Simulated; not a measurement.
The numbers below are computed, except where a source is named.
Lr VI, configuration [Rn] 5f12.

Code: a radial shooting solver on a logarithmic mesh with Libxc functionals. Model: Dirac Kohn-Sham, PBE, spin-unpolarised, spherical densities, finite nucleus; open shells fill j = l - 1/2 first; Fermi nuclear charge, rms radius 5.95 fm (estimated from 0.836 A^(1/3) + 0.57 fm).

Energy parts (eV):
total: -1026441.63
kinetic: 1350944.80
electron-nucleus: -2731220.14
Hartree: 369945.17
exchange-correlation: -16111.47

Orbitals (lengths in bohr, moments of r in powers of bohr; <r^-3> diverges for s and p1/2):
| orbital | occ. | eigenvalue (eV) | <1/r> | <r^-3> | small-component weight |
|---|---|---|---|---|---|
| 1s1/2 | 2 | -153315.5 | 152.6 | - | 1.67e-01 |
| 2s1/2 | 2 | -30003.05 | 39.72 | - | 4.03e-02 |
| 2p1/2 | 2 | -29105.38 | 39.87 | - | 4.06e-02 |
| 2p3/2 | 4 | -22275.49 | 26.01 | 53700 | 3.25e-02 |
| 3s1/2 | 2 | -7883.186 | 14.21 | - | 1.40e-02 |
| 3p1/2 | 2 | -7458.695 | 14.16 | - | 1.41e-02 |
| 3p3/2 | 4 | -5839.354 | 10.47 | 14020 | 1.16e-02 |
| 3d3/2 | 4 | -5172.833 | 10.38 | 2523 | 1.15e-02 |
| 3d5/2 | 6 | -4869.338 | 9.735 | 1800 | 1.10e-02 |
| 4s1/2 | 2 | -2181.550 | 6.092 | - | 5.32e-03 |
| 4p1/2 | 2 | -1980.872 | 5.993 | - | 5.23e-03 |
| 4p3/2 | 4 | -1535.422 | 4.733 | 3936 | 4.30e-03 |
| 4d3/2 | 4 | -1219.891 | 4.562 | 681.4 | 4.08e-03 |
| 4d5/2 | 6 | -1142.269 | 4.334 | 470.9 | 3.87e-03 |
| 4f5/2 | 6 | -726.6009 | 4.104 | 123.9 | 3.53e-03 |
| 4f7/2 | 8 | -704.6576 | 4.018 | 114.0 | 3.44e-03 |
| 5s1/2 | 2 | -559.4342 | 2.782 | - | 1.89e-03 |
| 5p1/2 | 2 | -474.6132 | 2.673 | - | 1.79e-03 |
| 5p3/2 | 4 | -355.9870 | 2.187 | 1042 | 1.43e-03 |
| 5d3/2 | 4 | -231.8150 | 1.973 | 157.0 | 1.20e-03 |
| 5d5/2 | 6 | -214.3247 | 1.880 | 106.3 | 1.13e-03 |
| 6s1/2 | 2 | -130.0149 | 1.189 | - | 4.94e-04 |
| 6p1/2 | 2 | -102.8737 | 1.079 | - | 4.15e-04 |
| 6p3/2 | 4 | -81.5697 | 0.8837 | 178.8 | 3.01e-04 |
| 5f5/2 | 6 | -74.9605 | 1.430 | 17.25 | 6.90e-04 |
| 5f7/2 | 6 | -72.0371 | 1.393 | 15.49 | 6.61e-04 |

The highest occupied level is 5f7/2 at -72.037 eV. For comparison, the ionisation energy in NIST's Atomic Spectra Database is 80 eV (theoretical). In exact Kohn-Sham theory the highest level is minus the ionisation energy, but local and semilocal functionals leave it too shallow, through self-interaction and a potential that decays too fast; potentials with the right tail come closer.

Beside tabulated values, note that spin-unpolarised runs miss the spin-polarisation part of the exchange energy of open shells.

Run time: the calculation behind this needed 0.22 s on one thread (processor not recorded).
